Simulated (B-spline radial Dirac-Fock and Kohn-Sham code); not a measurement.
Dipole and non-dipole photoemission parameters of Cm 3d5/2

System: the Cm atom in the configuration [Rn] 5f7 6d1 7s2; threshold 4009.0 eV (tabulated edge). The computed values come from a radial B-spline solver: Dirac-Hartree-Slater photoionisation with a Latter tail; cross sections with all multipoles, angular parameters from the dipole term and its interference with E2.

Input file task.json (cfg lists n, l and occupation; rrms is the nuclear radius in fm):

```json
{"items": [{
  "Z": 96,
  "q": 0,
  "cfg": [[1, 0, 2], [2, 0, 2], [2, 1, 6], [3, 0, 2], [3, 1, 6], [3, 2, 10], [4, 0, 2], [4, 1, 6], [4, 2, 10], [4, 3, 14], [5, 0, 2], [5, 1, 6], [5, 2, 10], [5, 3, 7], [6, 0, 2], [6, 1, 6], [6, 2, 1], [7, 0, 2]],
  "A": 247,
  "rrms": 5.8153,
  "do": "xps",
  "hv": [65.1, 72.3, 73.9, 80, 99.5, 100, 104.0, 144.0, 155.0, 193.0, 200, 317.0, 400, 656.0, 664.0, 708.0, 800, 1000, 1486.9, 1520.0, 1620.0, 3420.0, 4680.0, 6230.0, 6600.0, 6640.0, 8810.0, 12200.0, 13400.0, 15000],
  "edges": {"K": 128241.0, "L1": 24526.0, "L2": 23651.0, "L3": 18970.0, "M1": 6337.0, "M2": 5937.0, "M3": 4838.0, "M4": 4224.0, "M5": 4009.0, "N1": 1684.0, "N2": 1498.0, "N3": 1207.0, "N4": 916.0, "N5": 862.0, "N6": 484.0, "N7": 470.0, "O1": 383.0, "O2": 313.0, "O3": 229.0, "O4": 124.0, "O5": 110.0}
}]}
```

Launch: `python xray2_run.py task.json out`

For linearly polarised light dσ/dΩ = σ/(4π) [1 + β P₂(cos θ) + (δ + γ cos²θ) sin θ cos φ], with θ from the polarisation vector and φ the angle between the beam and the projection of the electron momentum on the plane normal to the polarisation.

```csv
hν (eV),σ (kb),β,γ,δ
4680,164,0.815,-0.357,-0.037
6230,72.8,1.165,-0.072,0.052
6600,61.4,1.194,0.028,0.064
6640,60.4,1.196,0.038,0.065
8810,25.5,1.250,0.576,0.115
12200,9.01,1.215,1.220,0.173
13400,?,?,?,?
15000,4.53,1.161,1.613,0.217
```

Q: Give the values at 13400 eV.

A: σ = 6.61 kb, β = 1.193, γ = 1.401, δ = 0.192.
